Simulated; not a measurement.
Results of a calculation; reference values are marked as such.
Problem. The table gives one normalised radial function P(r) = r R(r) of Fm39+ in [Kr] 4d10 4f14 5s1 (r in bohr). Code: a radial shooting solver on a logarithmic mesh with Libxc functionals. Model: non-relativistic Kohn-Sham, TPSS, spin-unpolarised, spherical densities, point nucleus; meta-GGA in the generalised Kohn-Sham scheme; relativity is left out, which matters for an element this heavy.

r	P
0.000647	0.0039
0.0008425	0.0066
0.001088	0.0109
0.001417	0.0182
0.001831	0.0297
0.002384	0.0490
0.003079	0.0790
0.004009	0.1277
0.005179	0.2008
0.006744	0.3144
0.008711	0.4741
0.01134	0.7009
0.01465	0.9819
0.01908	1.3099
0.02465	1.5979
0.03209	1.7316
0.04146	1.5262
0.05398	0.8060
0.06973	-0.3800
0.0908	-1.7843
0.1173	-2.7442
0.1515	-2.8229
0.1973	-2.0356
0.2548	-1.0282
0.3318	-0.3284
0.4286	-0.0651
0.5582	-0.0063
0.721	-0.0003
0.9388	0.0000
1.213	0.0000
1.579	0.0000

Which n and l does it have? It may be an empty orbital.

Solution. n = 3, l = 1: the number of nodes gives n - l - 1 = 1, the rise at small r (about r^(l+1)) gives l, and the extent must fit the shell. The curve is that of 3p. 3p: eigenvalue -6433.1 eV, 1 radial node at r = 0.0648 bohr, <r> = 0.147 bohr, 90 % of the charge inside 0.218 bohr.

Run time: the run behind this needed 0.14 s on one thread (processor not recorded).
